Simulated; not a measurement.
Bk IV, configuration [Rn] 5f8 (the NIST ground configuration). Method: scalar-relativistic Kohn-Sham, revPBE, spin-polarised, spherical densities, finite nucleus; open shells are filled with parallel spins first (spin-orbit coupling, left out, can overturn this in heavy ions); Fermi nuclear charge, rms radius 5.82 fm (estimated from 0.836 A^(1/3) + 0.57 fm); computed with a radial shooting solver on a logarithmic mesh with Libxc functionals.

X-ray form factor f0, the Fourier transform of the density (f0(0) = 94):

sin(theta)/lambda (1/angstrom),f0 (electrons)
0.05,93.100
0.1,90.558
0.15,86.791
0.2,82.322
0.25,77.633
0.3,73.070
0.4,64.977
0.5,58.385
0.6,52.945
0.8,44.328
1,37.807
1.25,31.558
1.5,26.543
2,19.189

The run behind this took 0.35 s of wall time on one thread (processor not recorded).
